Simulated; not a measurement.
`[F][Zn][CH2][SeH]` + `O[SiH2]F` → `F[SiH2]OC[SeH]` + `[F][ZnH]`  (substitution at a C–Zn bond)

Computed with an electronic-structure code on PBE0-D4/def2-TZVP structures; ΔE is electronic, products minus reactants. CCSD(T)/CBS is the MP2 limit (def2-TZVPP, def2-QZVPP) plus CCSD(T) − MP2 in def2-TZVPP, frozen cores. Functionals use def2-TZVPP. B3LYP here is the variant with VWN-RPA as its local correlation; programs differ in this. For Se outer-core shells are correlated without core-valence functions, which leaves a few kJ/mol of doubt a bond. Scalar relativity is left out up to krypton. One conformer a species, not always the lowest.

`[F][Zn][CH2][SeH]`:

```xyz
7

F     2.971    1.182    1.112
Zn    1.508    0.531    0.411
C    -0.081   -0.194   -0.391
Se   -1.587    0.006    0.833
H    -0.290    0.340   -1.318
H     0.077   -1.251   -0.608
H    -2.599   -0.614   -0.039
```

`O[SiH2]F`:

```xyz
6

O     0.866   -0.809   -0.465
Si   -0.209    0.149    0.299
F    -1.672   -0.033   -0.314
H     1.129   -0.592   -1.360
H    -0.239   -0.298    1.703
H     0.125    1.583    0.137
```

`F[SiH2]OC[SeH]`:

Z-matrix (Å, degrees):
```
Si
O 1 1.635
F 1 1.596 2 109.6
H 1 1.476 2 104.9 3 -116.8
H 1 1.476 2 113.1 3 119.8
C 2 1.392 1 128.1 3 -48.5
Se 6 1.963 2 115.7 1 -45.7
H 6 1.088 2 108.4 1 -167.2
H 6 1.093 2 111.3 1 72.5
H 7 1.469 6 94.6 2 -70.1
```

`[F][ZnH]`:

```xyz
3

F     1.642   -0.281   -0.100
Zn   -0.080    0.014    0.005
H    -1.562    0.268    0.095
```

```csv
level,ΔE (kcal/mol),difference from CCSD(T)/CBS
LDA (SPW92),13.5,-4.4
PBE0-D4,15.4,-2.5
B3LYP-D4,13.7,-4.2
ωB97X-V,14.8,-3.1
PBE,15.8,-2.1
BLYP,15.4,-2.5
PBE0,16.5,-1.4
CCSD(T)/def2-SVP,13.2,-4.7
SCS-MP2/def2-TZVPP,17.6,-0.3
HF/CBS(def2),15.0,-2.9
CCSD(T)/CBS,17.9,0
```

Question: What do rigid-rotor, harmonic-oscillator terms from PBE0-D4/def2-TZVP frequencies (298.15 K, 1 bar) make of the CCSD(T)/CBS value? (Best estimate.)

Answer: The calculation gave: ΔZPE = -0.8 kcal/mol, ΔH = +16.9 kcal/mol, ΔS = -23 J/(mol·K), ΔG = +18.5 kcal/mol. Modes under 50 cm⁻¹ make the entropy rough.

Largest T1 diagnostic among the species: 0.018.

In def2-TZVPP, CCSD(T) changes the Hartree–Fock value by +2.0 kcal/mol (the triples alone add −0.0 kcal/mol) and MP2 changes it by +4.4 kcal/mol. At CCSD(T), def2-SVP lies −4.7 kcal/mol from the extrapolated value and def2-TZVPP −1.2 kcal/mol. Leaving LDA and LC-ωPBE aside and taking each functional with its dispersion term where it has one, the values, not all of them listed here, spread over 4.7 kcal/mol, from BLYP-D4 to PBE-QIDH. LDA lies −2.4 kcal/mol from PBE without D4.

CCSD(T)/CBS has its own doubt, a few kJ/mol and more with outer-core shells, so smaller differences from it don't rank the levels.

Wall times of runs on species here (3 to 10 atoms): BLYP-D4/def2-TZVPP single point (4 runs), 0.76 to 2.2 s each; LC-wPBE/def2-TZVPP single point (3 runs), 0.91 to 2.9 s each; CCSD(T)/def2-SVP single point (2 runs), 0.85 to 8 s each; wB97X-V/def2-TZVPP single point (4 runs), 2 to 7 s each; PBE0-D4/def2-TZVP relaxation (4 runs), 4.9 to 52 s each; CCSD(T)/def2-TZVPP single point (2 runs), 16 s to 2.6 min each. They ran on 2 to 4 threads of AMD EPYC 7R13 or Intel Xeon Platinum 8488C (where recorded). Some hosts were shared, so the times are rough. The program was a development build.
